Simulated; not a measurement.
Species: neutral copper. Configuration: [Ar] 3d10 4s1.

Method: Dirac Kohn-Sham, BP86, spin-unpolarised, spherical densities, point nucleus; computed with a radial shooting solver on a logarithmic mesh with Libxc functionals.

Energy parts (eV):
part                       energy
total                  -45046.152
kinetic                 45826.615
electron-nucleus      -108564.825
Hartree                 19545.391
exchange-correlation    -1853.334

Orbitals (lengths in bohr, moments of r in powers of bohr):
orbital  occ.  eigenvalue (eV)       <r^4>  small-component weight
1s1/2       2        -8851.815  0.00003436                1.09e-02
2s1/2       2        -1062.606    0.007400                2.07e-03
2p1/2       2        -930.8481    0.005327                2.06e-03
2p3/2       4        -910.3409    0.005622                2.02e-03
3s1/2       2        -114.8000      0.5640                4.56e-04
3p1/2       2         -73.9983      0.7629                4.08e-04
3p3/2       4         -71.4133      0.8101                3.98e-04
3d3/2       4          -5.3686       9.072                2.48e-04
3d5/2       6          -5.0983       9.753                2.45e-04
4s1/2       1          -4.7984       182.0                3.02e-05

The highest occupied level is 4s1/2 at -4.798 eV. The density falls to 0.001 e/bohr^3 at r = 4.10 bohr. Summed over all electrons, <r^2> = 31.35 bohr^2, which gives a Langevin (diamagnetic) susceptibility term of -24.8 x 10^-6 cm^3/mol.

Cost: the calculation behind this took 0.19 s of wall time on one thread of Arm Neoverse N1. The host was shared, so the time is rough.
